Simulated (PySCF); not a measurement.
An unknown shows these calculated signals:

1H NMR (400 MHz, computed): δ 3.93 (m, 1H), 3.42 (q, 2H), 2.06 (s, 1H), 1.84 (m, 2H), 1.82 (m, 2H), 1.26 (t, 3H), 0.40 (s, 3H).

13C{1H} NMR (computed): δ 103.9 (CH), 91.6 (C), 74.4 (CH), 67.1 (CH2), 28.3 (CH2), 18.1 (CH3), -0.1 (CH3).

A single conformation, in vacuum, one averaged value for each set of equivalent atoms, non-relativistic Hamiltonian. Coordinates at the GFN2-xTB level; PBE0/pcSseg-1 with gauge-including orbitals; PySCF 2.14.

Shifts are taken against calculated references (same method and geometry level): 1H and 13C against TMS.

**Question.** Which of these does the molecule contain: a carboxylic acid, a vinyl group CH=CH2, a Si–CH3 group, a CH3CH2 unit, a three-membered ring, a C≡C triple bond?

**Answer.** 
- A carboxylic acid: no.
- A vinyl group CH=CH2: no.
- A Si–CH3 group: yes (δC -0.1; δH 0.40 (s)).
- A CH3CH2 unit: yes (δC 18.1, 67.1; δH 1.26 (t), 3.42 (q)).
- A three-membered ring: no.
- A C≡C triple bond: yes (δC 103.9, 91.6; δH 2.06 (s)).

The data belong to SMILES C#C[Si@]1(C)C[C@H](OCC)C1, C₈H₁₄OSi; they needn't prove each group on their own.

Carbon signals by region: 1 in the sp2 and nitrile region (100–160 ppm), 3 at 50–100 ppm, 3 below 50 ppm.

Shifts are as computed. Against solution values, carbons near 30 ppm lie about +3 ppm off and those near 130 ppm about +5 ppm. Of 1211 compounds with measured shifts, 218 miss one by over three times the rms of a fit or turn the order of signals round; such compounds aren't used in these exercises. No couplings were computed; multiplicities are counted from neighbouring protons, with m where these are inequivalent, close in shift, in a saturated or five-membered ring or joined by F or P, and br s for small geminal =CH2 splittings.

Run time: the PBE0/pcSseg-1 NMR shielding run behind this (24 atoms in its input) needed 4.1 min (wall time) on one thread of Intel Xeon at 2.5 GHz, with a peak memory of 1.2 GiB. The host was shared with other jobs, which can slow a run.
